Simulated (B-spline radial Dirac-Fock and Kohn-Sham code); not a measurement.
## Magnetic form factor of the 3d shell of Bh⁸⁵⁺

System: Bh⁸⁵⁺, configuration [Ar] 3d4 (predicted ground configuration).

Input file task.json (cfg lists n, l and occupation; rrms is the nuclear radius in fm):

```json
{"items": [{
  "Z": 107,
  "q": 85,
  "cfg": [[1, 0, 2], [2, 0, 2], [2, 1, 6], [3, 0, 2], [3, 1, 6], [3, 2, 4]],
  "A": 270,
  "rrms": 5.9733,
  "do": ["scatter"],
  "s": [0.0, 0.04, 0.05, 0.07, 0.09, 0.11, 0.14, 0.17, 0.22, 0.28, 0.35, 0.44, 0.56, 0.7, 0.89, 1.12, 1.42, 1.79, 2.26, 2.85, 3.61, 4.56, 5.75],
  "pz": [0, 0.1, 0.2, 0.3, 0.4, 0.5, 0.6, 0.8, 1.0, 1.2, 1.4, 1.6, 1.8, 2.0, 2.5, 3.0, 4.0, 5.0, 7.0, 10.0, 15.0, 20.0, 30.0, 40.0, 60.0, 100.0],
  "hv_scatter": [1000, 8047.8, 10000, 17479.3, 20000, 30000, 100000, 1000000]
}]}
```

Launch: `python xray_run.py task.json out`

These are calculated numbers from an atomic code on a B-spline grid; the model is relativistic Hartree-Fock (Dirac-Fock) wave functions, averaged over the configuration. ⟨j_K⟩ is the integral of the 3d radial density with the spherical Bessel function j_K(4πsr), s = sin θ/λ.

```
s (Å⁻¹)    ⟨j0⟩    ⟨j2⟩    ⟨j4⟩
      0  1.0000  0.0000  0.0000
   0.04  0.9998  0.0001  0.0000
   0.05  0.9998  0.0001  0.0000
   0.07  0.9995  0.0002  0.0000
   0.09  0.9992  0.0003  0.0000
   0.11  0.9988  0.0005  0.0000
   0.14  0.9981  0.0008  0.0000
   0.17  0.9972  0.0011  0.0000
   0.22  0.9953  0.0019  0.0000
   0.28  0.9923  0.0031  0.0000
   0.35  0.9880  0.0048  0.0000
   0.44  0.9812  0.0075  0.0000
   0.56  0.9697  0.0120  0.0001
    0.7  0.9530  0.0186  0.0001
   0.89  0.9252  0.0294  0.0004
   1.12  0.8841  0.0451  0.0009
   1.42  0.8204  0.0688  0.0022
```

Radial moments of the shell: ⟨r²⟩ = 0.01332, ⟨r⁴⟩ = 0.0002970, ⟨r⁶⟩ = 9.957e-06 in powers of bohr.
